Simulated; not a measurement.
Cu(amdMe)(C2H4) (C6H13CuN2). The state is a singlet with charge 0. Geometry PBE-D4/def2-SVP.

```xyz
22

Cu   -0.9975    0.8477   -0.2587
N     0.5705   -0.1558   -1.0058
C     1.3319   -0.4503   -2.1873
C     0.8210   -0.6709    0.2037
C     1.9389   -1.6341    0.5178
N    -0.0363   -0.2270    1.1323
C     0.0060   -0.6399    2.5060
H     2.4132   -0.1779   -2.1050
H     0.9259    0.1301   -3.0397
H     1.2941   -1.5263   -2.4910
H     2.6605   -1.1715    1.2236
H     2.4907   -1.9469   -0.3871
H     1.5407   -2.5401    1.0192
H    -0.7486   -0.0746    3.0885
H     0.9938   -0.4572    2.9977
H    -0.2237   -1.7256    2.6556
C    -2.6077    1.9805    0.0522
C    -2.2221    2.0259   -1.2999
H    -3.4357    1.3308    0.3848
H    -2.3366    2.7941    0.7471
H    -1.6400    2.8761   -1.6956
H    -2.7392    1.4129   -2.0583
```

HSE06 is defined as in plane-wave codes, on full-range PBE exchange. The restricted singlet is unstable towards broken spin symmetry in Hartree–Fock (as tested in another run); at PBE-D4/def2-SVP, PBE-D4/def2-TZVP, r2SCAN-D4/def2-TZVP, PBE0-D4/def2-SVP and others this wasn't settled.

**Question.** Estimate the orbital energies around the gap (eV) with PBE-D4/def2-SVP, PBE-D4/def2-TZVP, r2SCAN-D4/def2-TZVP, PBE0-D4/def2-SVP, HSE06-D4/def2-TZVP.

**Answer.** 
| orbital | PBE-D4/def2-SVP | PBE-D4/def2-TZVP | r2SCAN-D4/def2-TZVP | PBE0-D4/def2-SVP | HSE06-D4/def2-TZVP |
| --- | --- | --- | --- | --- | --- |
| HOMO−5 | -5.85 | -6.06 | -6.26 | -8.06 | -7.76 |
| HOMO−4 | -5.72 | -5.87 | -6.05 | -7.68 | -7.34 |
| HOMO−3 | -5.71 | -5.83 | -6.00 | -7.52 | -7.17 |
| HOMO−2 | -5.55 | -5.74 | -5.90 | -7.15 | -6.87 |
| HOMO−1 | -5.18 | -5.35 | -5.49 | -6.39 | -6.12 |
| HOMO | -3.89 | -4.08 | -4.23 | -5.00 | -4.76 |
| LUMO | -1.29 | -1.46 | -1.32 | -0.38 | -0.92 |
| LUMO+1 | -0.04 | -0.28 | -0.04 | 0.85 | 0.21 |
| LUMO+2 | 0.17 | -0.11 | 0.50 | 1.01 | 0.40 |
| LUMO+3 | 1.18 | 0.61 | 1.34 | 2.06 | 1.05 |
| LUMO+4 | 1.71 | 1.03 | 1.86 | 2.61 | 1.46 |
| LUMO+5 | 2.04 | 1.56 | 2.40 | 2.93 | 2.01 |

Timing: 5 timed runs behind this (inputs of 22 atoms) needed 1.5 to 3 s of wall time each (median 2.4 s), on one NVIDIA H100 GPU, with 2 threads of AMD EPYC 7R13. For example: PBE-D4/def2-SVP single point, 1.5 s; PBE0-D4/def2-SVP single point, 1.9 s; PBE-D4/def2-TZVP single point, 2.6 s; r2SCAN-D4/def2-TZVP single point, 3 s. Launch command: `dft run in.yaml --threads 2 --pin off --events-out ev --progress --plain --max-ram 22528MiB --backend cuda --devices 0, --max-vram 18GiB`. Each time covers all that its run computed. The hosts and some GPUs were shared with other jobs. The program was a development build.
